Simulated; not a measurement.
Reactions of C₂H₇NOSi, SMILES `C[SiH2]C(N)=O`.

Calculated with an electronic-structure code (gas phase, PBE0-D4/def2-TZVP geometries, no zero-point term in ΔE). CCSD(T)/CBS is the MP2 limit (def2-TZVPP, def2-QZVPP) plus CCSD(T) − MP2 in def2-TZVPP, frozen cores. This one scheme is used for every species. DFT in def2-TZVPP. Elements past krypton have def2 core potentials. For I, Se outer-core shells are correlated without core-valence functions, which leaves a few kJ/mol of doubt a bond. Scalar relativity is left out up to krypton. Each species was taken in one conformer, which may not be the lowest.

```tsv
reaction	PBE0-D4 (kJ/mol)	MP2/CBS(def2) (kJ/mol)	PBE-D4 (kJ/mol)
`C[SiH2]C(N)=O` + `O=C[SeH]` → `C[SiH2][Se]C=O` + `NC=O`	-79	-86	-75
`C[SiH2]C(N)=O` + ethanol → `CCO[SiH2]C` + `NC=O`	-99	-110	-92
`C[SiH2]C(N)=O` → `CC(N)=O` + `[SiH2]`	252	262	250
`C[SiH2]C(N)=O` + H₂O → `C[SiH2]C(=O)O` + NH₃	4	6	3
`C[SiH2]C(N)=O` + `ClCI` → `NC(=O)[SiH2]CCl` + `CI`	-1	1	2
```

Task: Give the CCSD(T)/CBS values in the same order. (An estimate is asked.)

Result: the program gave: -78, -106, 242, 2, -2 kJ/mol.

Largest T1 diagnostic: 0.016, for `NC=O`.

Wall times of runs on species here: PBE0-D4/def2-TZVP vibrational analysis (11 runs), 0.8 s to 2.7 min each. They ran on 2 to 4 threads of various AMD EPYC and Arm Neoverse processors (where recorded). Some shared hosts; development build.
